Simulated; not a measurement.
Candidate structures and what became of them. C4H11Ge, drawn as [CH2]C(C)[CH2][GeH3]. Multiplicity 2 throughout.

Atoms are numbered as in this geometry, which each start damages in one way:

```xyz
16

C     -1.8627    -0.8498    -0.6914
C     -0.6434    -0.0412    -0.5358
C     -0.9184     1.2872     0.1588
C      0.4005    -0.8609     0.2608
Ge     2.1671     0.0216     0.3941
H     -2.6810    -0.7410    -0.0058
H     -1.8525    -1.7118    -1.3309
H     -0.2039     0.1547    -1.5253
H     -1.6366     1.8730    -0.4115
H     -1.3213     1.1175     1.1557
H      0.0041     1.8625     0.2508
H      0.0125    -1.0628     1.2609
H      0.5352    -1.8301    -0.2264
H      2.2555     0.9969     1.5268
H      3.2604    -0.9819     0.5880
H      2.4844     0.7661    -0.8688
```
Charge 0, spin multiplicity 2.

Method: B3LYP (VWN5)/def2-TZVP, unrestricted.

```json
[
 {"": "A", "start": "every atom displaced at random, sigma 0.10 A", "first stationary point": "minimum", "final structure": "same bonds", "point group": "C1", "ΔE (kcal/mol)": "13.6"},
 {"": "B", "start": "positions of C2 and Ge5 exchanged", "first stationary point": "minimum", "final structure": "[CH2][Ge@@H]([CH3])[CH2]C", "point group": "C1", "ΔE (kcal/mol)": "0.0"},
 {"": "C", "start": "bond C4-H13 stretched by 0.5 A", "first stationary point": "minimum", "final structure": "same bonds", "point group": "C1", "ΔE (kcal/mol)": "13.6"},
 {"": "D", "start": "bond Ge5-H15 stretched by 0.9 A", "first stationary point": "minimum", "final structure": "same bonds", "point group": "C1", "ΔE (kcal/mol)": "13.6"},
 {"": "E", "start": "positions of C3 and Ge5 exchanged", "first stationary point": "minimum", "final structure": "[CH2][C@@H]([GeH3])CC", "point group": "C1", "ΔE (kcal/mol)": "11.6"},
 {"": "F", "start": "all coordinates scaled by 0.88", "first stationary point": "minimum", "final structure": "same bonds", "point group": "C1", "ΔE (kcal/mol)": "13.6"},
 {"": "G", "start": "all coordinates scaled by 1.25", "first stationary point": "minimum", "final structure": "same bonds", "point group": "C1", "ΔE (kcal/mol)": "13.6"}
]
```

ΔE is the electronic energy of the final structure above the lowest one found. Bonds are judged by distance (1.2 times the sum of covalent radii, 1.32 for bridging hydrogen, 1.5 where pieces are held stiffly; atoms across a flat four-ring of two O, N, S or halogen bridges, and doubly bridged s-block atoms, are not joined). An optimiser finds the nearest stationary point, so a lower structure may exist.
